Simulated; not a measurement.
Values are calculated unless marked as measured or tabulated.
Polarisability of the plutonium ion Pu+, [Rn] 5f6 7s1, at imaginary frequency. Level of theory: scalar-relativistic Kohn-Sham, exchange-only LDA, spin-unpolarised, spherical densities, finite nucleus; Fermi nuclear charge, rms radius 5.8948 fm (a radial shooting solver on a logarithmic mesh with Libxc functionals). Response by self-consistent Sternheimer equations with the Hartree and adiabatic exchange-only LDA kernel, the relativistic mass of each level held fixed and spin-orbit coupling left out.

w (hartree)  alpha1(iw) (bohr^3)
0.00266                    66.85
0.0143                     66.13
0.0360                     62.68
0.0697                     54.79
0.118                      43.05
0.186                      30.83
0.280                      21.30
0.413                      14.91
0.605                      10.61
0.892                      7.415
1.35                       4.834
2.12                       2.806
3.59                       1.378
6.94                      0.5135
17.5                      0.1145

Static values: alpha1 = 66.88 bohr^3 (9.910 angstrom^3; uncoupled 181.4).

Run time: the calculation behind this took 1.4 s (wall time) on one thread (processor not recorded).
